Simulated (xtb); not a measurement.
The xtb input:
```
$ xtb mol.xyz --gfn 1 --chrg -1 --ohess --json

# file mol.xyz
3

F     -0.00000000    -0.00000000    -1.14069843
H      0.00000000     0.00000000     0.00000000
F      0.00000000     0.00000000     1.14069843
```

Task: What is the computed total energy at the end of the optimisation (GFN1-xTB (xtb))?

Result: -11.0635 Eh

Task: Estimate the HOMO-LUMO gap that GFN1-xTB returns for this input.

Result: 10.23 eV
